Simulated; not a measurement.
Program: an electronic-structure code.

The input (input.yaml):

```yaml
crystal:
  periodic: [false, false, false]
  atoms:
    - { symbol: Si, position_ang: [0.537785, 0.073758, -0.042348] }
    - { symbol: Cl, position_ang: [0.921235, -0.02812, 1.985118] }
    - { symbol: H, position_ang: [1.807642, -0.081137, -0.758899] }
    - { symbol: H, position_ang: [-0.181547, 1.307098, -0.352282] }
    - { symbol: F, position_ang: [-0.384441, -1.193726, -0.431875] }
    - { symbol: O, position_ang: [-2.752971, 0.058521, 0.837244] }
    - { symbol: H, position_ang: [-2.555999, -0.796128, 0.487101] }
    - { symbol: H, position_ang: [-3.109903, -0.075966, 1.700341] }
basis:
  gaussian: { orbitals: def2-SVPD }
hamiltonian:
  xc: hf
neb:
  order_check: false
  images: 9
  f_tol: 0.05
  max_iterations: 8
  max_displacement: 0.02
  optimiser: fire
  final_atoms:
    - { symbol: Si, position_ang: [0.537785, 0.073758, -0.042348] }
    - { symbol: Cl, position_ang: [0.921235, -0.02812, 1.985118] }
    - { symbol: H, position_ang: [1.807642, -0.081137, -0.758899] }
    - { symbol: H, position_ang: [-0.181547, 1.307098, -0.352282] }
    - { symbol: F, position_ang: [-0.384441, -1.193726, -0.431875] }
    - { symbol: O, position_ang: [-2.752971, 0.058521, 0.837244] }
    - { symbol: H, position_ang: [-2.555999, -0.796128, 0.487101] }
    - { symbol: H, position_ang: [-3.109903, -0.075966, 1.700341] }
  initial_path: idpp
```

Command:

```bash
$ dft run input.yaml --threads 2 --pin off --max-ram 3072MiB --backend cpu --events-out ev --progress --plain --runs-dir out
```

Does this input run?

The input was rejected before any iteration.

```
Error: invalid value for `neb.final_atoms`: is identical to crystal.atoms — the two endpoints must differ for a path to exist
```

Time and hardware: the run behind this (8 atoms in its input) lasted 0.02 s of wall time on 2 threads of Arm Neoverse V1. The host was shared, so the time is rough. The program was a development build.
